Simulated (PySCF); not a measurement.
Geometry (Å), X unknown:
```json
{"atom": "X1", "x": "0.28", "y": "-0.01", "z": "0.23"}
{"atom": "N2", "x": "0.17", "y": "-0.06", "z": "1.94"}
{"atom": "H3", "x": "0.57", "y": "-0.09", "z": "2.88"}
{"atom": "N4", "x": "1.91", "y": "0.00", "z": "-0.32"}
{"atom": "H5", "x": "2.92", "y": "0.00", "z": "-0.18"}
{"atom": "C6", "x": "-0.60", "y": "1.80", "z": "-0.41"}
{"atom": "H7", "x": "-0.56", "y": "1.83", "z": "-1.52"}
{"atom": "H8", "x": "-0.09", "y": "2.69", "z": "-0.02"}
{"atom": "H9", "x": "-1.65", "y": "1.82", "z": "-0.08"}
{"atom": "C10", "x": "-0.60", "y": "-1.78", "z": "-0.52"}
{"atom": "H11", "x": "-1.65", "y": "-1.81", "z": "-0.19"}
{"atom": "H12", "x": "-0.10", "y": "-2.69", "z": "-0.18"}
{"atom": "H13", "x": "-0.56", "y": "-1.75", "z": "-1.62"}
```

Total charge 0, multiplicity 1, PBE0-D3(BJ)/def2-SVP geometry.

GIAO shieldings of the other atoms, PBE0, x2c-TZVPall-2c with free s on X and pcSseg-1 elsewhere, two-component X2C with screened spin–orbit coupling, gas phase (PySCF).

| atoms | spin-free (ppm) | with spin–orbit (ppm) |
| --- | --- | --- |
| N2/N4 | -163.9 | -169.9 |
| C6/C10 | 157.0 | 150.8 |
| H3/H5 | 21.73 | 20.98 |
| H7/H8/H9/H11/H12/H13 | 30.06 | 30.04 |

The difference holds spin–orbit coupling.

What is X, and roughly what is its own shielding with spin–orbit coupling?

Results:

X is molybdenum (Mo); σ = -1050 ppm at X1. The compound is `[CH3][Mo]([CH3])(=[NH])=[NH]`, C₂H₈MoN₂.

Cost: of two timed runs behind this (inputs of 13 atoms), the shorter took 42 s of wall time and the longer 2.1 min, on one thread of Intel Xeon at 2.6 GHz. The hosts were shared, so the times are rough.
